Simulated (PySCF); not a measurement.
Zn(H)(SiH3) (H₄SiZn), SMILES [SiH3][ZnH]. Heavy atoms are numbered as in [ZnH:1][SiH3:3]. Hydrogens are named by the atom that carries them.

The structure is a stationary point at B3LYP-D3(BJ)/def2-TZVP.

Computed with PySCF with M06-2X/def2-TZVPD.

Mulliken values depend strongly on the basis, most of all with diffuse functions as here. ESP charges are fitted to the potential on shells at 1.4 to 2.0 van der Waals radii. Atomic charges (e), one atom of each kind:

| atom | meta-Löwdin | ESP fit | Mulliken | IAO |
|---|---|---|---|---|
| Zn1 (ZnH) | 0.93 | ___ | 0.26 | 1.03 |
| H on Zn1 | -0.46 | ___ | -0.10 | -0.52 |
| Si3 (SiH3) | -0.24 | ___ | 0.05 | -0.20 |
| H on Si3 | -0.08 | ___ | -0.07 | -0.11 |

What belongs in the gaps? (The exact figures need the calculation; the answer reports its results.)


- Zn1 (ZnH), ESP fit: 0.60
- H on Zn1, ESP fit: -0.33
- Si3 (SiH3), ESP fit: -0.28
- H on Si3, ESP fit: 0.01
